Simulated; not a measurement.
Values are calculated unless marked as measured or tabulated.
Fm I, 100 electrons, occupied as [Rn] 5f12 7s2.

Level of theory: scalar-relativistic Kohn-Sham, exchange-only B88, spin-polarised, spherical densities, point nucleus; open shells are filled with parallel spins first (spin-orbit coupling, left out, can overturn this in heavy ions) (a radial shooting solver on a logarithmic mesh with Libxc functionals).

Energy parts (eV):
total: -945039.29
kinetic: 1161728.83
electron-nucleus: -2439214.01
Hartree: 347323.26
exchange: -14877.37

Orbitals (lengths in bohr, moments of r in powers of bohr; r(90%) holds 90 % of the orbital's charge):
orbital	occ.	eigenvalue (eV)	r(90%)	<r^2>
1s down	1	-143004.3	0.0224	0.0002038
1s up	1	-143004.3	0.0224	0.0002038
2s up	1	-27630.25	0.0788	0.003013
2s down	1	-27630.24	0.0788	0.003013
2p up	3	-22145.20	0.0789	0.002844
2p down	3	-22145.19	0.0789	0.002844
3s up	1	-7154.135	0.191	0.01936
3s down	1	-7153.848	0.191	0.01936
3p up	3	-5662.507	0.204	0.02161
3p down	3	-5662.200	0.204	0.02161
3d up	5	-4545.495	0.193	0.01814
3d down	5	-4545.251	0.193	0.01814
4s up	1	-1905.915	0.399	0.08781
4s down	1	-1905.728	0.399	0.08782
4p up	3	-1421.231	0.439	0.1054
4p down	3	-1421.076	0.439	0.1054
4d up	5	-995.7349	0.464	0.1140
4d down	5	-995.5599	0.464	0.1139
4f up	7	-565.4015	0.467	0.1078
4f down	7	-565.1230	0.467	0.1078
5s up	1	-436.7291	0.797	0.3581
5s down	1	-435.8340	0.797	0.3577
5p up	3	-281.5730	0.913	0.4646
5p down	3	-280.4274	0.913	0.4639
5d up	5	-136.0171	1.08	0.6277
5d down	5	-134.6946	1.08	0.6270
6s up	1	-59.5987	1.78	1.746
6s down	1	-58.4394	1.79	1.757
6p up	3	-24.2975	2.35	2.934
6p down	3	-23.4994	2.37	2.980
5f up	7	-4.5015	1.82	1.584
7s up	1	-3.4920	5.87	17.52
7s down	1	-3.4065	5.95	17.98
5f down	5	-3.2560	1.86	1.662

The highest occupied level is 5f down at -3.256 eV. For comparison, the ionisation energy in NIST's Atomic Spectra Database is 6.5 eV (semi-empirical). In exact Kohn-Sham theory the highest level is minus the ionisation energy, but local and semilocal functionals leave it too shallow, through self-interaction and a potential that decays too fast; potentials with the right tail come closer. Spin moment in Bohr magnetons: 2. Summed over all electrons, <r^2> = 89.74 bohr^2, which gives a Langevin (diamagnetic) susceptibility term of -71.1 x 10^-6 cm^3/mol.

The run behind this took 0.57 s of wall time on one thread (processor not recorded).
